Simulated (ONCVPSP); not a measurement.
**Plane-wave convergence, ONCV potential for bismuth**

| Property | Result |
| --- | --- |
| Element | bismuth |
| Generator | ONCVPSP 4.0.1 |
| Type | optimised norm-conserving Vanderbilt (ONCV) |
| Functional | PBE |
| Relativity | scalar-relativistic |
| Frozen core | [Xe] 4f14 |
| Valence charge | 15 |
| Reference configuration | 5d10 6s1 6p4 |
| Partial waves | 6s: rc 1.85 bohr, ncon 3, nbas 6, qcut 2.7 1/bohr, 2 projectors, debl 3.1 Ha; 6p: rc 2.65 bohr, ncon 4, nbas 7, qcut 3.2 1/bohr, 2 projectors, debl 2.6 Ha; 5d: rc 1.35 bohr, ncon 4, nbas 9, qcut 6 1/bohr, 3 projectors, debl 3.1 Ha; f scattering state at 0.07 Ha: rc 2.05 bohr, ncon 4, nbas 8, qcut 5.3 1/bohr, 2 projectors, debl 3.8 Ha |
| Local potential | polynomial inside 0.95 bohr (lpopt 5, dvloc0 0 Ha) |
| Core correction | none |

**Question.** For each optimised wave give the share of its norm inside rc, the residual kinetic energy above qcut (Ha) and the cutoffs (Ha) for errors of 10, 1, 0.1 and 0.01 mHa per electron.

**Answer.**

```tsv
wave	norm inside rc	residual KE	10 mHa	1 mHa	0.1 mHa	0.01 mHa
6s	0.373	2.6e-02	6.3	23.1	38.7	76.9
s projector 2	0.101	2.4e-01	12.0	26.1	34.7	80.0
6p	0.450	7.5e-04	1.6	4.9	16.5	21.0
p projector 2	0.129	2.8e-02	5.9	19.9	26.6	30.1
5d	0.662	2.3e-02	20.5	99.7	165.1	200.9
d projector 2	0.060	1.3e-02	18.5	25.8	71.2	201.8
d projector 3	0.055	3.6e-02	21.3	27.8	66.2	180.6
f projector 1	0.000	2.6e-07	0.1	0.3	1.8	7.2
f projector 2	0.218	1.1e-01	30.4	74.3	84.0	105.3
```

The occupied waves need 100 Ha and 165 Ha for 1 and 0.1 mHa. Rows with under 1 % of the norm inside rc give no meaningful cutoff. Note: ghosts flagged at negative energy: s at -302.8 eV, p at -153.2 eV; GHOST(+) flagged for s at 101.1 eV, f at 528.8 eV. A true bound ghost makes a file unfit for plane-wave use.

Time and hardware: the ONCVPSP run behind this took 5.8 s of wall time on one thread (processor not recorded).
